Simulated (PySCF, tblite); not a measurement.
Isomers of C8H16N2, one GFN2-xTB conformer each. Single-point energies are computed at PBE0/pcSseg-1 (PySCF, gas phase, no added dispersion term), electronic only.

| SMILES | GFN2-xTB relative energy (kcal/mol) |
| --- | --- |
| C[C@H]1CCNN1C1CCC1 | 0.0 |
| C/C=N\N(C(C)C)C1CC1 | 16.4 |

Conformers: `[CH3:1][C@H:2]1[CH2:3][CH2:4][NH:5][N:6]1[CH:7]1[CH2:8][CH2:9][CH2:10]1` with N5–N6–C7–C8 61°, C1–C2–C3–C4 121°, C2–C3–C4–N5 -20°, C3–C4–N5–N6 33°, C4–N5–N6–C7 92°; `[CH3:1]/[CH:2]=[N:3]\[N:4]([CH:5]([CH3:6])[CH3:7])[CH:8]1[CH2:9][CH2:10]1` with C2–N3–N4–C5 163°, N3–N4–C5–C6 60°, N3–N4–C8–C9 -74°.

Task: What does PBE0/pcSseg-1 give for the same structures?

Result: 
```tsv
SMILES	PBE0/pcSseg-1 E (Eh)	PBE0/pcSseg-1 (kcal/mol)	GFN2-xTB (kcal/mol)	point group
C[C@H]1CCNN1C1CCC1	-423.36405	0.0	0.0	C1
C/C=N\N(C(C)C)C1CC1	-423.34389	12.7	16.4	C1
```

Both levels put the same isomer lowest. As drawn, the lower has a four-membered ring and an N–H bond, which the higher lacks; the higher has a three-membered ring and a C=N bond, which the lower lacks.

Task: Which frontier levels, dipoles and rotational constants go with these structures?

Result: 
| SMILES | HOMO (eV, PBE0/pcSseg-1) | LUMO (eV) | dipole (D) | A, B, C (MHz) |
| --- | --- | --- | --- | --- |
| C[C@H]1CCNN1C1CCC1 | -6.22 | 1.22 | 1.62 | 2383, 962.8, 793.1 |
| C/C=N\N(C(C)C)C1CC1 | -5.73 | 0.75 | 1.87 | 1600, 1123, 801.0 |

Task: What happens when harmonic zero-point energies from GFN2-xTB frequencies are added?

Result: 
| SMILES | ZPE (kcal/mol) | electronic (kcal/mol) | with ZPE (kcal/mol) |
| --- | --- | --- | --- |
| C[C@H]1CCNN1C1CCC1 | 146.2 | 0.0 | 0.0 |
| C/C=N\N(C(C)C)C1CC1 | 143.0 | 12.7 | 9.5 |

The zero-point energies span 3.2 kcal/mol. The order is unchanged.

Wall times with 26 atoms in the input, where recorded: PBE0/pcSseg-1 NMR shielding in PySCF (2 runs), 50 s to 3.5 min each. They ran on one thread of Arm Neoverse V2 (where recorded). Each time covers all that its run computed. Some hosts were shared with other jobs, which can slow a run.
